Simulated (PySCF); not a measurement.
## A computed series [MH3(H2O)]+

Computed with PySCF 2.14.0, PBE0, def2-SVP on the ligands, density fitting, scalar-relativistic core potentials, no spin-orbit coupling, vacuum. Each member is relaxed from one template within its symmetry. Distances are means of the shortest metal–ligand contacts, charges and spins Mulliken's; removal energies are rigid, with the ligand's formal charge and no counterpoise, so too large; for an anion taken off a cation in vacuum most of it is the attraction of opposite charges, and multiply charged cations can part far more cheaply with an electron moved from ligand to metal. lcecp potentials hold a fixed number of 4f electrons in the core, out of states, spins and gaps.

```tsv
metal	basis on the metal	point group	M–H (Å)	M–H2O (Å)	charge on M (e)	removal of one H (eV)	strongest infrared band, degenerate modes summed (cm⁻¹)	unstable modes (below −25 cm⁻¹)
Ce	lcecp-2-SVP with ECP46	Cs	1.925	2.385	1.39	15.43	1736	0
Ce	def2-SVP with ECP28	Cs	1.919	2.421	1.22	14.78	1564	0
Pr	lcecp-2-SVP with ECP47	Cs	1.921	2.368	1.16	15.55	1721	0
Nd	lcecp-2-SVP with ECP48	Cs	1.905	2.347	1.26	15.64	1746	0
Dy	lcecp-2-SVP with ECP54	Cs	1.849	2.250	0.92	16.12	1781	0
Hf	def2-SVP with ECP60	Cs	1.805	2.189	1.31	16.37	1863	0
Pb	def2-SVP with ECP60	Cs	1.737	2.359	0.64	17.94	156	0
Th	Stuttgart RSC 1997 with ECP60	Cs	2.008	2.494	1.03	14.92	1612	0
```

**Question.** A further member has point group Cs, M–H (Å) 1.851, M–H2O (Å) 2.263, charge on M (e) 1.16, removal of one H (eV) 16.05, strongest infrared band, degenerate modes summed (cm⁻¹) 1786, unstable modes (below −25 cm⁻¹) 0. Which metal is it?

**Answer.** Tb, lcecp-2-SVP with ECP53. The answer isn't unique; the calculation gave this one.

From Ce to Dy the M–H distance shrinks by 0.08 Å, the lanthanide contraction, and the energy to remove one H rises by 0.69 eV.

One start shape was tried for each, so a minimum needn't be the lowest isomer. Oxidation states forced by the potential, rare, strongly oxidising or of another configuration in reality: [PrH3(H2O)]+, [NdH3(H2O)]+, [TbH3(H2O)]+, [DyH3(H2O)]+.

Timing: 36 timed runs behind this (inputs of 7 atoms) took 0.6 s to 3.5 min of wall time each (median 19 s), on 2 threads of various Arm Neoverse and Intel Xeon processors. The hosts were shared with other jobs.
